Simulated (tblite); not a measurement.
C3H7ClO2Si.
Structure used (GFN2-xTB), in Å, numbered top down from 1:
```
atom  x, y, z in Å
Cl1    2.7480    1.2930   -0.9896
Si2    1.5060    0.4207    0.3227
C3     0.8203   -1.2362   -0.3503
O4    -0.4744   -1.0213   -0.9105
C5    -1.3617   -0.3808   -0.0335
C6    -1.0822    1.1178    0.0773
O7     0.2112    1.3667    0.5689
H8     2.1151    0.3027    1.6374
H9     0.7438   -1.9968    0.4393
H10    1.4094   -1.6626   -1.1622
H11   -1.3036   -0.8353    0.9666
H12   -2.3621   -0.5328   -0.4449
H13   -1.7899    1.5853    0.7676
H14   -1.1805    1.5792   -0.9109
```

Level: GFN2-xTB in tblite, geometry and Hessian alike; calculated harmonic values, unscaled, isolated species. Errors from tens to a few hundred cm⁻¹ against measured bands are possible. Modes of hydrogen on silicon can be 10 to 20 % off. One conformer, not necessarily the lowest.

Harmonic wavenumbers (cm⁻¹): 28.9, 124.1, 173.7, 196.2, 337.6, 354.2, 403.4, 502.4, 560.5, 613.6, 674.1, 717.7, 780.7, 799.5, 893.4, 931.5, 994.7, 1085.4, 1100.6, 1138.5, 1183.0, 1216.1, 1269.4, 1286.6, 1312.9, 1336.5, 1446.6, 1455.2, 1462.2, 2335.0, 2864.2, 2878.6, 2935.8, 2954.5, 2981.7, 2993.8.

A = 3338, B = 1313, C = 1109 MHz; mass 137.990 u (most abundant isotopes); point group C1, symmetry number 1.

Task: What is the zero-point energy?

Result: Half the sum of the wavenumbers: 22161 cm⁻¹ = 63.36 kcal/mol.

Task: Give the ideal-gas entropy at 200 K and 1 bar in the rigid-rotor, harmonic-oscillator model (classical rotation).

Result: Translation 38.72, rotation 27.39, vibration 13.11: S = 79.2 cal/(mol K).

Task: And Cp and H(200 K) − H(0)?

Result: Cp = 22.20 cal/(mol K), of which vibrations give 14.25 (their classical limit is 36 R = 71.5); H(200 K) − H(0) = 2.97 kcal/mol without the zero-point energy, 1.38 from vibrations.

Task: Blend soft modes into free rotors: weight 1/[1 + (100 cm⁻¹/ν̃)⁴] for the oscillator and the rest for a rotor with moment μB/(μ + B), μ = h/(8π²ν), B = 10⁻⁴⁴ kg m². What vibrational entropy results?

Result: 11.75 cal/(mol K) in place of 13.11, which changes −T·S at 200 K by +0.27 kcal/mol.

Task: How do the functions run with temperature in this model?

Result: 
| T (K) | S (cal/(mol K)) | Cp (cal/(mol K)) | H − H(0) (kcal/mol) | G − H(0) (kcal/mol) | ln q(vib) |
| --- | --- | --- | --- | --- | --- |
| 100 | 66.7 | 14.8 | 1.13 | -5.55 | 1.43 |
| 300 | 89.7 | 30.2 | 5.59 | -21.33 | 4.89 |
| 500 | 108.6 | 43.9 | 13.07 | -41.20 | 8.54 |
| 800 | 132.2 | 56.6 | 28.34 | -77.45 | 13.91 |
| 1000 | 145.5 | 61.9 | 40.22 | -105.25 | 17.26 |

q(vib) and H(0) count from the zero-point level.

Task: What must be added to the electronic energy to get the Gibbs energy at 200 K and 1 bar?

Result: ZPE + [H(200 K) − H(0)] − T·S = 63.36 + 2.97 − 15.85 = 50.48 kcal/mol.

Task: Which modes carry the vibrational entropy at 200 K?

Result: 28.9 cm⁻¹: 5.11; 124.1 cm⁻¹: 2.28; 173.7 cm⁻¹: 1.67; 196.2 cm⁻¹: 1.46; 337.6 cm⁻¹: 0.65; 354.2 cm⁻¹: 0.59 cal/(mol K); the other 30 give 1.36 together.

Hindered rotation and anharmonicity are outside this model. Other conformers, if any are populated, would add a mixing term that is left out. The structure is chiral; the term R ln 2 for an equal mix with its mirror image is left out.

Time and hardware: the GFN2-xTB harmonic vibrations run behind this (14 atoms in its input) took 0.4 s of wall time on one thread of Intel Xeon 6975P-C. The host was shared, so the time is rough.
